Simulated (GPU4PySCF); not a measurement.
Al2(mu-NH2)2(OMe)4 (C4H16Al2N2O4), SMILES C[O][Al]([NH2])[O]C.C[O][Al]([NH2])[O]C (of the two monomers; the molecule is their bridged dimer), neutral, multiplicity 1.

The structure is a stationary point at B3LYP-D3(BJ)/def2-TZVP. The isomer is the one that the SMILES or the coordinates give; other isomers of the formula were not compared. The values are those of a single conformer.

Level of theory: CAM-B3LYP/def2-TZVPD (GPU4PySCF).

```
Item                                                                                                              Result
---------------------------------------------------------------------------------------------  -------------------------
total energy                                                                                         -1057.71039 hartree
highest occupied level                                                                                          -8.86 eV
lowest empty level                                                                                               0.22 eV
orbital gap                                                                                                      9.08 eV
dipole moment                                                                                                     0.03 D
quadrupole, principal values (traceless, Buckingham form, about the centre of nuclear charge)   -12.48, -0.65, 13.14 D·Å
mean static polarisability                                                                        124.1 bohr³ (18.39 Å³)
polarisability, principal values                                                               106.4, 125.1, 140.7 bohr³
```
